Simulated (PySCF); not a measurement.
# Eu(III) with different ligands

Computed with PySCF 2.14.0, TPSS, def2-SVP on the ligands, density fitting, scalar-relativistic core potentials, no spin-orbit coupling, vacuum. The metal has lcecp-1-SVP with ECP52. Each complex is relaxed within the symmetry of a template of the same shape. Distances are means of the shortest metal–ligand contacts, charges and spins Mulliken's; removal energies are rigid, with the ligand's formal charge and no counterpoise, so too large; for an anion taken off a cation in vacuum most of it is the attraction of opposite charges, and multiply charged cations can part far more cheaply with an electron moved from ligand to metal. lcecp potentials hold a fixed number of 4f electrons in the core, out of states, spins and gaps.

```tsv
complex	point group	M–first ligand (Å)	charge on M (e)	dipole (D)	removal of one first-named ligand (eV)	unstable modes (below −25 cm⁻¹)
Eu(SH)3	C3, nearly C3h	2.632	0.85	0.33	8.93	not given
Eu(OCH3)3	C3	2.104	1.12	0.09	9.71	not given
```

(1) What does the calculation give for Eu(CH3)3?

Moved off a saddle point of the template and relaxed again: Eu(SH)3, Eu(CH3)3, Eu(OCH3)3. One start shape was tried for each, so a minimum needn't be the lowest isomer.

## Answers

(1) point group: C3, M–first ligand (Å): 2.419, charge on M (e): 1.04, dipole (D): 4.54, removal of one first-named ligand (eV): 9.25, unstable modes (below −25 cm⁻¹): not given.
```xyz
13

Eu    0.0000    0.0000   -0.8855
C     2.2341    0.0022    0.0415
H     3.0345    0.2970   -0.6753
H     2.3071    0.7129    0.8945
H     2.5191   -0.9969    0.4382
C    -1.1190    1.9336    0.0415
H    -1.7744    2.4795   -0.6753
H    -1.7709    1.6416    0.8945
H    -0.3962    2.6800    0.4382
C    -1.1151   -1.9359    0.0415
H    -1.2601   -2.7764   -0.6753
H    -0.5362   -2.3544    0.8945
H    -2.1229   -1.6831    0.4382
```

Timing: 9 timed runs behind this (inputs of 7 to 16 atoms) took 2.4 s to 2.5 min of wall time each (median 29 s), on 2 to 4 threads of Arm Neoverse V1 or Intel Xeon 6975P-C (Granite Rapids). The hosts were shared with other jobs, which can slow a run.
